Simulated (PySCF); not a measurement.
diboron tetrafluoride (B2F4), SMILES FB(F)B(F)F. Heavy atoms are numbered as in [F:1][B:2]([F:3])[B:4]([F:5])[F:6].

Geometry optimised at PBE0-D3(BJ)/def2-SVP. The structure is the twisted form, with the two BF2 groups nearly perpendicular; experiment finds the molecule planar, with almost free rotation about the B–B bond. Other conformers were not sampled.

Level of theory: PBE/def2-TZVP (PySCF).

ESP charges are fitted to the potential on shells at 1.4 to 2.0 van der Waals radii. Atomic charges (e), one atom of each kind:

| atom | Mulliken | IAO | Löwdin | meta-Löwdin | ESP fit |
|---|---|---|---|---|---|
| F1 | -0.17 | -0.27 | 0.39 | -0.25 | -0.19 |
| B2 | 0.35 | 0.55 | -0.78 | 0.49 | 0.39 |

Löwdin analysis depends strongly on the basis set: its positive F and negative B here run against electronegativity, and the B–F Wiberg order above 2 does not mean a double bond.

Computed Mayer and Wiberg (Löwdin basis) orders of the bonds:
```
bond   Mayer  Wiberg
-----  -----  ------
F1–B2   1.27    2.14
B2–F3   1.27    2.14
B2–B4   0.88    1.01
B4–F5   1.27    2.14
B4–F6   1.27    2.14
```
